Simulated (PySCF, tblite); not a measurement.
Isomers of C6H10OSi, one GFN2-xTB conformer each. Single-point energies are computed at PBE0/pcSseg-1 (PySCF, gas phase, no added dispersion term), electronic only.

Task: Rank them by PBE0/pcSseg-1 energy, lowest first (kcal/mol).
A. `[CH:1](=[C:2]1[CH2:3][CH2:4]1)[C@H:5]1[CH2:6][O:7][SiH2:8]1` with C2–C1–C5–C6 142°
B. `[CH2:1]=[CH:2][CH2:3][C:4](=[C:5]=[O:6])[SiH2:7][CH3:8]` with C1–C2–C3–C4 119°, C2–C3–C4–C5 103°, C3–C4–Si7–C8 80°
C. `[CH:1](=[C:2]1[CH2:3][CH2:4]1)[SiH:5]1[CH2:6][O:7][CH2:8]1` with C2–C1–Si5–C6 -139°
D. `[CH:1](=[C:2]1\[CH2:3][SiH2:4]1)/[CH:5]1[CH2:6][O:7][CH2:8]1` with C2–C1–C5–C6 132°
E. `[CH2:1]=[CH:2][O:3]/[CH:4]=[CH:5]/[C:6](=[CH2:7])[SiH3:8]` with C1–C2–O3–C4 180°, C2–O3–C4–C5 180°, C4–C5–C6–C7 180°
F. `[CH3:1][CH2:2][CH2:3][Si@@H:4]1[CH:5]=[CH:6][C:7]1=[O:8]` with C1–C2–C3–Si4 -64°, C2–C3–Si4–C5 166°

Result: B (0.0), F (1.0), A (16.8), E (30.7), C (43.2), D (49.4).

As drawn, the lowest has a C=O bond and cumulated double bonds, which the highest lacks; the highest has a three-membered ring and a four-membered ring, which the lowest lacks. Neighbours under 2.5 kcal/mol apart (C=CCC(=C=O)[SiH2]C and CCC[Si@@H]1C=CC1=O) can change places with a better method, another conformer or zero-point energy. GFN2-xTB itself gives, in the same order: 18.8, 33.0, 0.0, 30.9, 49.2, 48.5. GFN2-xTB puts C(=C1CC1)[C@H]1CO[SiH2]1 lowest instead; measured from each level's own lowest isomer, the values differ by up to 32.0 kcal/mol (CCC[Si@@H]1C=CC1=O: 33.0 against 1.0).

Task: Which frontier levels, dipoles and rotational constants go with these structures?

Result: 
| SMILES | HOMO (eV, PBE0/pcSseg-1) | LUMO (eV) | dipole (D) | A, B, C (MHz) |
| --- | --- | --- | --- | --- |
| C=CCC(=C=O)[SiH2]C | -6.75 | -0.89 | 2.02 | 1832, 1310, 896.8 |
| CCC[Si@@H]1C=CC1=O | -6.57 | -1.62 | 3.29 | 2733, 1217, 915.8 |
| C(=C1CC1)[C@H]1CO[SiH2]1 | -6.71 | -0.23 | 1.75 | 4801, 806.1, 761.3 |
| C=CO/C=C/C(=C)[SiH3] | -6.15 | -0.85 | 0.88 | 4135, 677.3, 585.9 |
| C(=C1CC1)[SiH]1COC1 | -6.86 | -0.82 | 3.41 | 5759, 726.8, 722.8 |
| C(=C1\C[SiH2]1)/C1COC1 | -7.09 | -0.50 | 2.24 | 5034, 720.8, 702.8 |

Task: What happens when harmonic zero-point energies from GFN2-xTB frequencies are added?

Result: 
```json
{"SMILES": "C=CCC(=C=O)[SiH2]C", "ZPE (kcal/mol)": "85.6", "electronic (kcal/mol)": "0.0", "with ZPE (kcal/mol)": "0.0"}
{"SMILES": "CCC[Si@@H]1C=CC1=O", "ZPE (kcal/mol)": "88.7", "electronic (kcal/mol)": "1.0", "with ZPE (kcal/mol)": "4.2"}
{"SMILES": "C(=C1CC1)[C@H]1CO[SiH2]1", "ZPE (kcal/mol)": "88.0", "electronic (kcal/mol)": "16.8", "with ZPE (kcal/mol)": "19.1"}
{"SMILES": "C=CO/C=C/C(=C)[SiH3]", "ZPE (kcal/mol)": "83.6", "electronic (kcal/mol)": "30.7", "with ZPE (kcal/mol)": "28.6"}
{"SMILES": "C(=C1CC1)[SiH]1COC1", "ZPE (kcal/mol)": "87.7", "electronic (kcal/mol)": "43.2", "with ZPE (kcal/mol)": "45.4"}
{"SMILES": "C(=C1\\C[SiH2]1)/C1COC1", "ZPE (kcal/mol)": "87.1", "electronic (kcal/mol)": "49.4", "with ZPE (kcal/mol)": "50.9"}
```

The zero-point energies span 5.1 kcal/mol. The order is unchanged.

Task: As an exercise, what shares would exp(−E/RT) give at 1000 K from these electronic energies alone (no entropy, no degeneracies)?

Result: RT = 1.987 kcal/mol: C=CCC(=C=O)[SiH2]C 62.8 %, CCC[Si@@H]1C=CC1=O 37.1 %, C(=C1CC1)[C@H]1CO[SiH2]1 under 0.1 %, C=CO/C=C/C(=C)[SiH3] under 0.1 %, C(=C1CC1)[SiH]1COC1 under 0.1 %, C(=C1\C[SiH2]1)/C1COC1 under 0.1 %.

Wall-clock times with 18 atoms in the input: PBE0/pcSseg-1 NMR shielding in PySCF (6 runs), 59 to 73 s each. They ran on one thread of Arm Neoverse N1. The hosts were shared with other jobs, which can slow a run.
